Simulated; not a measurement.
Program: an electronic-structure code. Geometries: PBE0-D4/def2-TZVP. ΔE: electronic, gas phase. CBS: MP2 limit from def2 TZ/QZ plus the TZ coupled-cluster correction, frozen cores. Functionals use def2-TZVPP. B3LYP here is the variant with VWN-RPA as its local correlation; programs differ in this. Each species was taken in one conformer, which may not be the lowest.

Reaction (isomerisation): `C[SiH](C)[SiH2]Cl` → `[SiH3]CC([SiH3])Cl`

`C[SiH](C)[SiH2]Cl`:

Cartesian coordinates in Å:
```
C 1.682 -0.794 -0.011
Si -0.126 -0.495 0.375
C -1.218 -0.880 -1.098
Si -0.414 1.753 0.967
Cl 0.175 2.898 -0.662
H 1.842 -1.828 -0.328
H 2.311 -0.606 0.862
H 2.015 -0.136 -0.817
H -0.540 -1.326 1.545
H -0.974 -0.224 -1.937
H -2.274 -0.741 -0.856
H -1.077 -1.914 -1.422
H -1.826 2.115 1.262
H 0.424 2.178 2.120
```

`[SiH3]CC([SiH3])Cl`:

Cartesian coordinates in Å:
```
Si 1.393 -1.346 -0.169
C 0.827 0.216 0.730
C -0.150 1.077 -0.043
Si -1.844 0.307 -0.389
Cl -0.492 2.607 0.864
H 1.769 -1.019 -1.571
H 2.578 -1.897 0.539
H 0.325 -2.379 -0.191
H 0.398 -0.077 1.693
H 1.728 0.798 0.958
H 0.298 1.409 -0.983
H -2.438 -0.130 0.900
H -1.680 -0.873 -1.282
H -2.713 1.307 -1.054
```

```csv
level,ΔE (kcal/mol)
r2SCAN,54.3
B3LYP,52.8
```

Question: What does CCSD(T)/CBS give? (Best estimate.)

Answer: Computed: +51.6 kcal/mol. The listed levels differ from it by 2.7, 1.2 kcal/mol.

Largest T1 diagnostic among the species: 0.011.

In def2-TZVPP, CCSD(T) changes the Hartree–Fock value by −1.9 kcal/mol (the triples alone add −0.6 kcal/mol) and MP2 changes it by −1.3 kcal/mol. The D4 term adds −1.0 kcal/mol with B3LYP and −0.4 kcal/mol with PBE0; it sums over pairs of atoms, weighted by their polarisabilities, and B3LYP, whose exchange is more repulsive, gets the larger term.

CCSD(T)/CBS has its own doubt, a few kJ/mol and more with outer-core shells, so smaller differences from it don't rank the levels.

Wall times of runs on species here (14 atoms): PBE0-D4/def2-TZVPP single point (2 runs), 1.8 to 3.5 s each; CCSD(T)/def2-TZVPP single point (2 runs), 3.8 to 4.2 s each; PBE0-D4/def2-TZVP relaxation (2 runs), 13 to 20 s each. They ran on one NVIDIA H100 GPU, with 2 threads of AMD EPYC 7R13. The hosts and some GPUs were shared, so the times are rough. The program was a development build.
